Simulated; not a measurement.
Reactions of CH8AlClSi2, SMILES `C[Si]([AlH2])([SiH3])Cl`.

Isolated molecules relaxed with PBE0-D4/def2-TZVP; ΔE leaves out vibrations. CBS: MP2 limit from def2 TZ/QZ plus the TZ coupled-cluster correction, frozen cores. This one scheme is used for every species, atoms too. DFT in def2-TZVPP. No spin–orbit coupling; open shells (•) take unrestricted orbitals. Spin–orbit coupling would lower the free atoms: a little for Al, C, Cl, Si. def2 core potentials past Kr. Bonds to Sc, Se, Te are less sure, by a few kJ/mol each and by 10 to 20 or more in all where they break to atoms, as the def2 sets lack core-valence functions. Scalar relativity is left out up to krypton. One conformer a species, not always the lowest.

| reaction | ωB97M-V (eV) | CCSD(T)/CBS(def2) (eV) |
| --- | --- | --- |
| `C[Si]([AlH2])([SiH3])Cl` + `CN[SiH2]Cl` → `CN([SiH3])[SiH2]Cl` + `C[SiH]([AlH2])Cl` | -0.48 | -0.46 |
| `C[Si]([AlH2])([SiH3])Cl` → `[AlH2][SiH]([SiH3])Cl` + `[CH2]` (triplet) | 5.00 | 4.96 |
| `C[Si]([AlH2])([SiH3])Cl` + `ClB[SeH]` → `[SiH3][Se]BCl` + `C[SiH]([AlH2])Cl` | -0.53 | -0.53 |
| `C[Si]([AlH2])([SiH3])Cl` + `[NH2][Sc]([OH])[O][SiH3]` → `[NH2][Sc]([O][SiH3])[O][SiH3]` + `C[SiH]([AlH2])Cl` | -1.08 | -1.10 |
| `C[Si]([AlH2])([SiH3])Cl` + `OC(=S)[TeH]` → `COC(=S)[TeH]` + `[AlH2][SiH]([SiH3])Cl` | 0.86 | 0.83 |
| `C[Si]([AlH2])([SiH3])Cl` + H₂O → `C[Si](O)([SiH3])Cl` + `[AlH3]` | -1.09 | -0.98 |
| `C[Si]([AlH2])([SiH3])Cl` → Al• + C• + Cl• + 8 H• + 2 Si• | 41.54 | 41.57 |
| `C[Si]([AlH2])([SiH3])Cl` + `F[SiH](F)S` → `F[SiH](F)S[SiH3]` + `C[SiH]([AlH2])Cl` | -0.60 | -0.57 |
| `C[Si]([AlH2])([SiH3])Cl` + H₂ → `[AlH2][SiH]([SiH3])Cl` + CH₄ | -0.25 | -0.25 |
| `C[Si]([AlH2])([SiH3])Cl` → `[AlH2][SiH3]` + `C[Si]Cl` | 1.84 | 1.96 |

Largest T1 diagnostic: 0.018, for Al•.

Wall times of runs on species here (2 to 14 atoms): PBE0-D4/def2-TZVPP single point (21 runs), 0.05 to 6.5 s each on 2 to 4 threads, plus one NVIDIA H100 GPU for 2 of the runs; PBE0-D4/def2-TZVP vibrational analysis (17 runs), 0.15 s to 4.3 min each on 2 to 4 threads, plus one NVIDIA H100 GPU for 2 of the runs. They ran on various AMD EPYC and Arm Neoverse processors (where recorded). Some hosts and some GPUs were shared with other jobs. The program was a development build.
